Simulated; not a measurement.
`CO[Si](F)(Cl)Cl` and `O[SiH2]O[Si](F)(Cl)Cl` differ in one atom or group.

PBE0-D4/def2-TZVP geometries, multiplicity 1. Each molecule was computed in one conformer, which needn't be the lowest.

| property | `CO[Si](F)(Cl)Cl` |
| --- | --- |
| HOMO–LUMO gap (ωB97M-V/def2-TZVPP) / eV | 14.05 |
| size of the dipole moment (PBE/def2-TZVPP) / D | 1.94 |
| size of the dipole moment (B3LYP/def2-TZVPP) / D | 2.02 |
| HOMO energy (PBE/def2-TZVPP) / eV | -7.59 |
| HOMO energy (B3LYP/def2-TZVPP) / eV | -8.95 |
| HOMO–LUMO gap (PBE/def2-TZVPP) / eV | 7.05 |

Q: Give the same properties after the change, and the shifts. (Best estimate.)

A: the program gave:
```
                                        property  `O[SiH2]O[Si](F)(Cl)Cl`  shift
         HOMO–LUMO gap (ωB97M-V/def2-TZVPP) / eV                    13.32  -0.73
  size of the dipole moment (PBE/def2-TZVPP) / D                     1.76  -0.18
size of the dipole moment (B3LYP/def2-TZVPP) / D                     1.80  -0.22
               HOMO energy (PBE/def2-TZVPP) / eV                    -7.80  -0.21
             HOMO energy (B3LYP/def2-TZVPP) / eV                    -9.05  -0.10
             HOMO–LUMO gap (PBE/def2-TZVPP) / eV                     7.06   0.01
```

With PBE0 the HOMO falls by 0.06 eV and the LUMO falls by 0.32 eV, so the gap narrows by about 0.26 eV. PBE moves the HOMO by -0.21 eV and ωB97M-V by 0.04 eV. Dipoles are sizes alone; their direction can turn.

B3LYP here is the variant with VWN-RPA as its local correlation; programs differ in this.

Positive LUMOs are unbound, so they and the gaps depend on the basis.

Wall times of runs on species here (9 atoms): B97M-V/def2-TZVPP single point, 4.8 s; PBE0-D4/def2-TZVP vibrational analysis, 1.7 min. They ran on 4 threads (processor not recorded). The program was a development build.
